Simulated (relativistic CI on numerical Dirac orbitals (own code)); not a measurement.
## Inner-shell lines of Sg XC

Calculated at this level of theory: Dirac-Coulomb-Breit CI, KLI orbitals optimised for each configuration, model QED, valence Slater integrals scaled by 0.85 (own radial code, finite nucleus).

CI space (outside the closed core 2s2 2p6): 1s2 3s2 3p5, 1s 3s2 3p6, 1s 3s2 3p5 4p, 1s 3s 3p6 4p, 1s2 3s 3p6. Levels of other configurations are missing.

The table holds the strongest lines. The upper levels have an inner-shell vacancy. Auger decay, open to those above the ionisation limit, is not computed, and radiative decays to configurations outside the model are missing too. Absolute energies can be off by a few tenths of a per cent, and at this charge the scaling can make term splittings too narrow, so close lines can change order. LS names give the leading component, which can be well under half, for lower levels too. Brackets number the levels in order of energy.

```tsv
E (eV)	Upper	Lower	A (s⁻¹)	gA (s⁻¹)
157648.9	1s 3s2 3p6 2S_1/2 [4]	1s2 3s2 3p5 2P°_1/2 [2]	1.43e+16	2.85e+16
159809.3	1s 3s2 3p6 2S_1/2 [4]	1s2 3s2 3p5 2P°_3/2 [1]	3.05e+16	6.09e+16
163086.7	1s 3s2 3p5 4p 4P_3/2 [6]	1s2 3s2 3p5 2P°_1/2 [2]	3.97e+09	1.59e+10
163097.9	1s 3s2 3p5 4p 2P_1/2 [7]	1s2 3s2 3p5 2P°_1/2 [2]	4.46e+10	8.92e+10
163109.6	1s 3s2 3p5 4p 2D_3/2 [8]	1s2 3s2 3p5 2P°_1/2 [2]	6.03e+09	2.41e+10
163956.8	1s 3s2 3p5 4p 2P_3/2 [10]	1s2 3s2 3p5 2P°_1/2 [2]	1.12e+10	4.49e+10
163966.5	1s 3s2 3p5 4p 2P_1/2 [12]	1s2 3s2 3p5 2P°_1/2 [2]	2.88e+11	5.75e+11
164000.3	1s 3s2 3p5 4p 2S_1/2 [15]	1s2 3s2 3p5 2P°_1/2 [2]	1.16e+11	2.33e+11
165241.8	1s 3s2 3p5 4p 2D_5/2 [5]	1s2 3s2 3p5 2P°_3/2 [1]	3.29e+15	1.97e+16
165247.2	1s 3s2 3p5 4p 4P_3/2 [6]	1s2 3s2 3p5 2P°_3/2 [1]	2.53e+15	1.01e+16
165257.4	1s 3s 3p6 4p 4P°_3/2 [19]	1s2 3s 3p6 2S_1/2 [3]	3.29e+15	1.32e+16
165258.3	1s 3s2 3p5 4p 2P_1/2 [7]	1s2 3s2 3p5 2P°_3/2 [1]	3.35e+15	6.70e+15
165268.4	1s 3s 3p6 4p 4P°_1/2 [20]	1s2 3s 3p6 2S_1/2 [3]	1.14e+15	2.28e+15
165270.0	1s 3s2 3p5 4p 2D_3/2 [8]	1s2 3s2 3p5 2P°_3/2 [1]	7.07e+14	2.83e+15
165316.9	1s 3s2 3p5 4p 4D_3/2 [16]	1s2 3s2 3p5 2P°_1/2 [2]	3.28e+15	1.31e+16
165342.9	1s 3s 3p6 4p 2P°_1/2 [21]	1s2 3s 3p6 2S_1/2 [3]	2.15e+15	4.31e+15
165350.4	1s 3s2 3p5 4p 4D_1/2 [17]	1s2 3s2 3p5 2P°_1/2 [2]	3.59e+14	7.19e+14
165376.5	1s 3s2 3p5 4p 4D_1/2 [18]	1s2 3s2 3p5 2P°_1/2 [2]	2.98e+15	5.95e+15
166117.2	1s 3s2 3p5 4p 2P_3/2 [10]	1s2 3s2 3p5 2P°_3/2 [1]	3.65e+15	1.46e+16
166122.3	1s 3s2 3p5 4p 4P_5/2 [11]	1s2 3s2 3p5 2P°_3/2 [1]	3.05e+15	1.83e+16
166126.9	1s 3s2 3p5 4p 2P_1/2 [12]	1s2 3s2 3p5 2P°_3/2 [1]	6.19e+15	1.24e+16
166134.8	1s 3s2 3p5 4p 2D_5/2 [13]	1s2 3s2 3p5 2P°_3/2 [1]	5.02e+15	3.01e+16
166138.8	1s 3s 3p6 4p 2P°_3/2 [27]	1s2 3s 3p6 2S_1/2 [3]	5.03e+15	2.01e+16
166140.2	1s 3s2 3p5 4p 2P_3/2 [14]	1s2 3s2 3p5 2P°_3/2 [1]	4.47e+15	1.79e+16
166143.8	1s 3s 3p6 4p 2P°_1/2 [28]	1s2 3s 3p6 2S_1/2 [3]	8.09e+15	1.62e+16
166160.7	1s 3s2 3p5 4p 2S_1/2 [15]	1s2 3s2 3p5 2P°_3/2 [1]	1.97e+15	3.94e+15
166197.7	1s 3s2 3p5 4p 2D_3/2 [23]	1s2 3s2 3p5 2P°_1/2 [2]	4.33e+15	1.73e+16
166200.3	1s 3s2 3p5 4p 2P_1/2 [24]	1s2 3s2 3p5 2P°_1/2 [2]	8.09e+15	1.62e+16
166216.1	1s 3s 3p6 4p 2P°_3/2 [29]	1s2 3s 3p6 2S_1/2 [3]	3.07e+15	1.23e+16
166244.2	1s 3s2 3p5 4p 2D_3/2 [25]	1s2 3s2 3p5 2P°_1/2 [2]	3.76e+15	1.50e+16
167477.3	1s 3s2 3p5 4p 4D_3/2 [16]	1s2 3s2 3p5 2P°_3/2 [1]	1.91e+10	7.66e+10
167510.8	1s 3s2 3p5 4p 4D_1/2 [17]	1s2 3s2 3p5 2P°_3/2 [1]	3.37e+12	6.75e+12
167536.9	1s 3s2 3p5 4p 4D_1/2 [18]	1s2 3s2 3p5 2P°_3/2 [1]	6.31e+11	1.26e+12
168354.9	1s 3s2 3p5 4p 2D_5/2 [22]	1s2 3s2 3p5 2P°_3/2 [1]	3.38e+09	2.03e+10
168360.7	1s 3s2 3p5 4p 2P_1/2 [24]	1s2 3s2 3p5 2P°_3/2 [1]	9.88e+10	1.98e+11
```

The run behind this took 0.19 s of wall time on one thread (processor not recorded).
